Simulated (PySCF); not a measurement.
Al2Br4Cl2, singlet, at a GFN2-xTB geometry (such geometries of metal compounds can be far from the true shape); DF-B3LYP-D3BJM/6-31G (PySCF).

PySCF was given this input:
```python
from pyscf import gto, scf, dft

mol = gto.Mole()
mol.atom = '''
    Al    1.57595536    0.00517341    0.00804786
    Al   -1.57595536   -0.00517341   -0.00804786
    Cl   -0.00501825    1.56010127   -0.02019171
    Br    2.60933037   -0.00076430    2.00133907
    Br    2.62957257    0.01796212   -1.97458581
    Cl    0.00501825   -1.56010127    0.02019171
    Br   -2.62979808    0.05214538    1.97367844
    Br   -2.60910486   -0.06934319   -2.00043169
'''
mol.basis = '6-31g'
mol.verbose = 4
mol.build()

mf = dft.RKS(mol)
mf.xc = 'b3lyp'
mf.disp = 'd3bjm'
mf = mf.density_fit(auxbasis='def2-universal-jkfit')
mf.kernel()
mf.analyze()
```

What the program printed (banner, timings and long lists left out):

```
PySCF version 2.14.0

[INPUT] verbose = 4
[INPUT] num. atoms = 8
[INPUT] num. electrons = 200
[INPUT] charge = 0
[INPUT] spin (= nelec alpha-beta = 2S) = 0
[INPUT] symmetry False subgroup None
[INPUT] Mole.unit = angstrom
[INPUT] Symbol           X                Y                Z      unit          X                Y                Z       unit  Magmom
[INPUT]  1 Al     1.575955360000   0.005173410000   0.008047860000 AA    2.978124014940   0.009776328030   0.015208251289 Bohr   0.0
[INPUT]  2 Al    -1.575955360000  -0.005173410000  -0.008047860000 AA   -2.978124014940  -0.009776328030  -0.015208251289 Bohr   0.0
[INPUT]  3 Cl    -0.005018250000   1.560101270000  -0.020191710000 AA   -0.009483118125   2.948164126886  -0.038156801887 Bohr   0.0
[INPUT]  4 Br     2.609330370000  -0.000764300000   2.001339070000 AA    4.930919767810  -0.001444317677   3.781982724692 Bohr   0.0
[INPUT]  5 Br     2.629572570000   0.017962120000  -1.974585810000 AA    4.969171981969   0.033943487417  -3.731426390352 Bohr   0.0
[INPUT]  6 Cl     0.005018250000  -1.560101270000   0.020191710000 AA    0.009483118125  -2.948164126886   0.038156801887 Bohr   0.0
[INPUT]  7 Br    -2.629798080000   0.052145380000   1.973678440000 AA   -4.969598134107   0.098540486861   3.729711709559 Bohr   0.0
[INPUT]  8 Br    -2.609104860000  -0.069343190000  -2.000431690000 AA   -4.930493615672  -0.131039637704  -3.780268025001 Bohr   0.0

nuclear repulsion = 2387.43129142295
number of shells = 72
number of NR pGTOs = 544
number of NR cGTOs = 160
basis = 6-31g
ecp = {}

******** <class 'pyscf.df.df_jk.DFRKS'> ********
method = DFRKS
initial guess = minao
damping factor = 0
level_shift factor = 0
DIIS = <class 'pyscf.scf.diis.CDIIS'>
diis_start_cycle = 1
diis_space = 8
diis_damp = 0
SCF conv_tol = 1e-09
SCF conv_tol_grad = None
SCF max_cycles = 50
direct_scf = False
XC library pyscf.dft.libxc version 7.1.2
    S. Lehtola, C. Steigemann, M. J. T. Oliveira, and M. A. L. Marques,  SoftwareX 7, 1–5 (2018)
XC functionals = b3lyp
    P. J. Stephens, F. J. Devlin, C. F. Chabalowski, and M. J. Frisch,  J. Phys. Chem. 98, 11623 (1994)
radial grids:
    Treutler-Ahlrichs [JCP 102, 346 (1995); DOI:10.1063/1.469408] (M4) radial grids

becke partition: Becke, JCP 88, 2547 (1988); DOI:10.1063/1.454033
pruning grids: <function nwchem_prune>
grids dens level: 3
symmetrized grids: False
atomic radii adjust function: <function treutler_atomic_radii_adjust>
small_rho_cutoff = 0
Set gradient conv threshold to 3.16228e-05
Initial guess from minao.
tot grids = 157816
******** <class 'pyscf.df.df.DF'> ********
auxbasis = def2-universal-jkfit
Calc dispersion correction with DFTD3.
Parameters: xc=b3lyp, version=d3bjm, atm=False
init E= -11697.6413252844
  HOMO = -0.344916808814562  LUMO = -0.0739309074444066  gap/eV = 7.37390
cycle= 1 E= -11700.6862740557  delta_E= -3.04  |g|= 0.632  |ddm|= 3.27
  HOMO = -0.299036250039572  LUMO = -0.113366842341656  gap/eV = 5.05232
cycle= 2 E= -11700.6104028961  delta_E= 0.0759  |g|= 0.826  |ddm|= 3.13
  HOMO = -0.324763043752336  LUMO = -0.0791293732670484  gap/eV = 6.68403
cycle= 3 E= -11700.824752964  delta_E= -0.214  |g|= 0.0715  |ddm|= 1.82
  HOMO = -0.321649164266075  LUMO = -0.0796270403100823  gap/eV = 6.58576
cycle= 4 E= -11700.8264380021  delta_E= -0.00169  |g|= 0.0161  |ddm|= 0.15
  HOMO = -0.321898553291152  LUMO = -0.0788927468781391  gap/eV = 6.61252
cycle= 5 E= -11700.8265105142  delta_E= -7.25e-05  |g|= 0.0021  |ddm|= 0.0235
  HOMO = -0.322065341974108  LUMO = -0.0787913874463144  gap/eV = 6.61982
cycle= 6 E= -11700.8265124015  delta_E= -1.89e-06  |g|= 0.000235  |ddm|= 0.0059
  HOMO = -0.322054193084778  LUMO = -0.0787906363436615  gap/eV = 6.61954
cycle= 7 E= -11700.8265124221  delta_E= -2.06e-08  |g|= 2.75e-05  |ddm|= 0.000479
  HOMO = -0.322051719976206  LUMO = -0.0787900839783373  gap/eV = 6.61949
cycle= 8 E= -11700.8265124223  delta_E= -2.04e-10  |g|= 4.19e-06  |ddm|= 5.56e-05
  HOMO = -0.322052396375372  LUMO = -0.0787916086368758  gap/eV = 6.61946
Extra cycle  E= -11700.8265124223  delta_E= -3.64e-12  |g|= 3.68e-06  |ddm|= 2.21e-05
converged SCF energy = -11700.8265124223
**** SCF Summaries ****
Total Energy =                      -11700.826512422296219
Nuclear Repulsion Energy =            2387.431291422949926
One-electron Energy =               -21041.152904374917853
Two-electron Energy =                 6952.950397239018457
Two-electron Coulomb Energy =         7412.879096196972569
DFT Exchange-Correlation Energy =     -459.928698957953884
HOMO-LUMO gap [eV] =                     6.619463198681491
Empirical Dispersion Energy =           -0.055296709348563
**** MO energy ****
MO #1   energy= -482.776355383039  occ= 2
MO #2   energy= -482.776346783207  occ= 2
MO #3   energy= -482.776345917046  occ= 2
MO #4   energy= -482.776343068365  occ= 2
MO #5   energy= -101.603744404975  occ= 2
MO #6   energy= -101.60371842336   occ= 2
MO #7   energy= -62.4709532422659  occ= 2
MO #8   energy= -62.4709372081985  occ= 2
MO #9   energy= -62.4709359687933  occ= 2
MO #10  energy= -62.4709312357625  occ= 2
MO #11  energy= -56.2896370175718  occ= 2
MO #12  energy= -56.2896359553003  occ= 2
MO #13  energy= -56.2896350877477  occ= 2
MO #14  energy= -56.2896346123515  occ= 2
MO #15  energy= -56.2871160360845  occ= 2
MO #16  energy= -56.2871150728272  occ= 2
MO #17  energy= -56.2871136117432  occ= 2
MO #18  energy= -56.2871125881192  occ= 2
MO #19  energy= -56.2870382453543  occ= 2
MO #20  energy= -56.2870372524632  occ= 2
MO #21  energy= -56.2870367319051  occ= 2
MO #22  energy= -56.2870359612629  occ= 2
MO #23  energy= -56.1911677952089  occ= 2
MO #24  energy= -56.1911529591521  occ= 2
MO #25  energy= -9.54415892334596  occ= 2
MO #26  energy= -9.54408691609837  occ= 2
MO #27  energy= -8.68459084573113  occ= 2
MO #28  energy= -8.6845824975795   occ= 2
MO #29  energy= -8.68458075836825  occ= 2
MO #30  energy= -8.68457795974958  occ= 2
MO #31  energy= -7.30222158632625  occ= 2
MO #32  energy= -7.30218692998318  occ= 2
MO #33  energy= -7.30053381258964  occ= 2
MO #34  energy= -7.30053237393518  occ= 2
MO #35  energy= -7.2959243054697   occ= 2
MO #36  energy= -7.29588305014817  occ= 2
MO #37  energy= -6.5131957576879   occ= 2
MO #38  energy= -6.51319289345612  occ= 2
MO #39  energy= -6.51319050832542  occ= 2
MO #40  energy= -6.51319012509725  occ= 2
MO #41  energy= -6.50363687488776  occ= 2
MO #42  energy= -6.50363487817719  occ= 2
MO #43  energy= -6.50362983539589  occ= 2
MO #44  energy= -6.50362739614995  occ= 2
MO #45  energy= -6.5033746973867   occ= 2
MO #46  energy= -6.50337205640874  occ= 2
MO #47  energy= -6.50337007423274  occ= 2
MO #48  energy= -6.50336882888224  occ= 2
MO #49  energy= -4.29050486120492  occ= 2
MO #50  energy= -4.29049243067498  occ= 2
MO #51  energy= -2.843606132214    occ= 2
MO #52  energy= -2.84352564740797  occ= 2
MO #53  energy= -2.84269024473098  occ= 2
MO #54  energy= -2.84268562475859  occ= 2
MO #55  energy= -2.84174815900936  occ= 2
MO #56  energy= -2.84173570973962  occ= 2
MO #57  energy= -2.60331525353162  occ= 2
MO #58  energy= -2.60328865820435  occ= 2
MO #59  energy= -2.60321373514778  occ= 2
MO #60  energy= -2.60320573295198  occ= 2
MO #61  energy= -2.60025281775635  occ= 2
MO #62  energy= -2.60022394777071  occ= 2
MO #63  energy= -2.60016239803012  occ= 2
MO #64  energy= -2.60009887985529  occ= 2
MO #65  energy= -2.60003194321927  occ= 2
MO #66  energy= -2.60001941530191  occ= 2
MO #67  energy= -2.59991187504372  occ= 2
MO #68  energy= -2.59989924669415  occ= 2
MO #69  energy= -2.59244760460099  occ= 2
MO #70  energy= -2.59244674267998  occ= 2
MO #71  energy= -2.5924434775442   occ= 2
MO #72  energy= -2.59244249606003  occ= 2
MO #73  energy= -2.59244030706161  occ= 2
MO #74  energy= -2.59243527103226  occ= 2
MO #75  energy= -2.59243261962603  occ= 2
MO #76  energy= -2.59243213093434  occ= 2
MO #77  energy= -0.957342868986695 occ= 2
MO #78  energy= -0.919731345766983 occ= 2
MO #79  energy= -0.812720715311455 occ= 2
MO #80  energy= -0.808896774342085 occ= 2
MO #81  energy= -0.801064686819401 occ= 2
MO #82  energy= -0.800452688234487 occ= 2
MO #83  energy= -0.547396703166233 occ= 2
MO #84  energy= -0.526315839662553 occ= 2
MO #85  energy= -0.491813449566404 occ= 2
MO #86  energy= -0.458145914838947 occ= 2
MO #87  energy= -0.433168533702797 occ= 2
MO #88  energy= -0.421503504144251 occ= 2
MO #89  energy= -0.417304572903954 occ= 2
MO #90  energy= -0.408763706223094 occ= 2
MO #91  energy= -0.39339037153613  occ= 2
MO #92  energy= -0.371329664352875 occ= 2
MO #93  energy= -0.34455968550808  occ= 2
MO #94  energy= -0.340308573798278 occ= 2
MO #95  energy= -0.335490840655513 occ= 2
MO #96  energy= -0.332836492976734 occ= 2
MO #97  energy= -0.327624885336251 occ= 2
MO #98  energy= -0.324552924475681 occ= 2
MO #99  energy= -0.322238112909092 occ= 2
MO #100 energy= -0.322052396375372 occ= 2
MO #101 energy= -0.0787916086368758 occ= 0
MO #102 energy= -0.0536204793030386 occ= 0
MO #103 energy= -0.0474732667414806 occ= 0
MO #104 energy= -0.00560647664725744 occ= 0
MO #105 energy= 0.0106918709870945 occ= 0
MO #106 energy= 0.0188424203091677 occ= 0
MO #107 energy= 0.0282439985182856 occ= 0
MO #108 energy= 0.0377505378175753 occ= 0
 ** Mulliken pop on meta-lowdin orthogonal AOs  **
 ** Mulliken pop  **
 ** Mulliken atomic charges  **
charge of    0Al =      0.56832
charge of    1Al =      0.56832
charge of    2Cl =     -0.14934
charge of    3Br =     -0.20949
charge of    4Br =     -0.20949
charge of    5Cl =     -0.14934
charge of    6Br =     -0.20949
charge of    7Br =     -0.20949
Dipole moment(X, Y, Z, Debye): -0.00003,  0.00000, -0.00000
```
